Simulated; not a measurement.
All-electron atom: the mendelevium ion Md3+ in [Hg] 5f12 6p4 6d2 (not the ground configuration). Method: scalar-relativistic Kohn-Sham, BLYP, spin-unpolarised, spherical densities, finite nucleus; Fermi nuclear charge, rms radius 5.89 fm (estimated from 0.836 A^(1/3) + 0.57 fm); computed with a radial shooting solver on a logarithmic mesh with Libxc functionals.

Unscreened Slater integrals over Kohn-Sham orbitals (eV). Empty in this configuration: 7s.

F0(6d,6d): 11.177
F2(6d,6d): 6.0123
F4(6d,6d): 4.0275
F0(6d,5f): 13.792
F2(6d,5f): 4.3552
F4(6d,5f): 2.2581
G1(6d,5f): 2.1290
G3(6d,5f): 1.6861
G5(6d,5f): 1.2959
F0(6d,6p): 12.910
F2(6d,6p): 6.2264
G1(6d,6p): 6.8335
G3(6d,6p): 4.2993
F0(6d,6s): 13.515
G2(6d,6s): 3.2328
F0(6d,7s): 9.5587
G2(6d,7s): 3.5699
F0(5f,5f): 24.397
F2(5f,5f): 12.160
F4(5f,5f): 7.9642
F6(5f,5f): 5.8579
F0(5f,6p): 18.669
F2(5f,6p): 8.0241
G2(5f,6p): 4.9076
G4(5f,6p): 3.6823
F0(5f,6s): 21.741
G3(5f,6s): 6.5430
F0(5f,7s): 10.907
G3(5f,7s): 0.65801
F0(6p,6p): 16.302
F2(6p,6p): 8.9425
F0(6p,6s): 17.873
G1(6p,6s): 10.902
F0(6p,7s): 10.400
G1(6p,7s): 1.2484
F0(6s,6s): 20.275
F0(6s,7s): 10.709
G0(6s,7s): 0.50648
F0(7s,7s): 8.6800

Derived for the open shells (J is the average intra-shell exchange parameter used in DFT+U). 5f: F4/F2 = 0.655, F6/F2 = 0.482, J = (286 F2 + 195 F4 + 250 F6)/6435 = 1.009 eV. 6p: J = F2/5 = 1.789 eV. 6d: Racah B = F2/49 - 5 F4/441 = 0.07704 eV, C = 35 F4/441 = 0.3196 eV, C/B = 4.15, F4/F2 = 0.670, J = (F2 + F4)/14 = 0.7171 eV.

Cost: the run behind this needed 0.68 s of wall time on one thread (processor not recorded).
